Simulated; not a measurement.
Isoelectronic series with 15 electrons, each ion in its NIST ground configuration. Calculated with a radial shooting solver on a logarithmic mesh with Libxc functionals: scalar-relativistic Kohn-Sham, r2SCAN, spin-unpolarised, spherical densities, finite nucleus; meta-GGA in the generalised Kohn-Sham scheme; Fermi nuclear charge, rms radius of each element as measured or else 0.836 A^(1/3) + 0.57 fm. Total energies (hartree) and orbital eigenvalues (hartree):

P: configuration [Ne] 3s2 3p3; E (hartree) -342.01826; 3p -0.20646; 3s -0.53289; 2p -4.66701
V8+: configuration [Ne] 3s2 3p3; E (hartree) -926.39848; 3p -6.95927; 3s -8.04030; 2p -25.06797
Ga16+: configuration [Ne] 3s2 3p3; E (hartree) -1812.34483; 3p -21.08729; 3s -23.02100; 2p -61.92068
Ag32+: configuration [Ne] 3s2 3p3; E (hartree) -4525.64902; 3p -71.38727; 3s -75.84222; 2p -185.3713
Cs40+: configuration [Ne] 3s2 3p3; E (hartree) -6381.0646; 3p -107.8423; 3s -114.3764; 2p -272.6915
Eu48+: configuration [Ne] 3s2 3p3; E (hartree) -8595.3759; 3p -152.1127; 3s -161.6923; 2p -377.7451
Lu56+: configuration [Ne] 3s2 3p3; E (hartree) -11195.9850; 3p -204.4706; 3s -218.5422; 2p -501.1715
Au64+: configuration [Ne] 3s2 3p3; E (hartree) -14218.9396; 3p -265.2420; 3s -285.9379; 2p -643.7259
Fr72+: configuration [Ne] 3s2 3p3; E (hartree) -17711.4311; 3p -334.8125; 3s -365.2420; 2p -806.2892
Am80+: configuration [Ne] 3s2 3p3; E (hartree) -21737.9458; 3p -413.6330; 3s -458.3494; 2p -989.8763
Lr88+: configuration [Ne] 3s2 3p3; E (hartree) -26389.5479; 3p -502.2279; 3s -567.9790; 2p -1195.647

Run times: 11 timed runs behind this took 0.05 s of wall time each, on one thread (processor not recorded).
